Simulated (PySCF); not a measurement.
PySCF 2.14 output of a UHF calculation on a single atom or ion in aug-cc-pwCVDZ-PP with ECP60MDF, with scalar relativity through the core potential:

```
SCF conv_tol = 1e-09
number electrons alpha = 14  beta = 12
cycle= 1 E= -286.57416501387  delta_E= -2.35e-05  |g|= 0.00127  |ddm|= 0.00788
cycle= 2 E= -286.574166204312  delta_E= -1.19e-06  |g|= 0.000425  |ddm|= 0.00175
cycle= 3 E= -286.574166359744  delta_E= -1.55e-07  |g|= 7.25e-05  |ddm|= 0.00106
cycle= 4 E= -286.574166364479  delta_E= -4.74e-09  |g|= 7.34e-06  |ddm|= 0.000229
cycle= 5 E= -286.574166364526  delta_E= -4.7e-11  |g|= 9.44e-07  |ddm|= 2.51e-05
converged SCF energy = -286.574166364526  <S^2> = 2.0146802  2S+1 = 3.0097709
```

The run itself started from symmetry-adapted Hartree-Fock orbitals and held the occupation by maximum overlap, so the iterations belong to that start.

Task: Which element, charge and spin multiplicity is this?

Result: Rn (radon, neutral), multiplicity 3; the state was [Xe] 4f14 5d10 6s1 6p6 7p1, high-spin 3P determinant (an excited configuration).

Energies and moments cover only the electrons outside the core potential. Spin-orbit coupling, absent here, splits the open shell strongly. The outer electron is Rydberg-like, and this basis confines it to a smaller radius and binds it less than a complete one would.
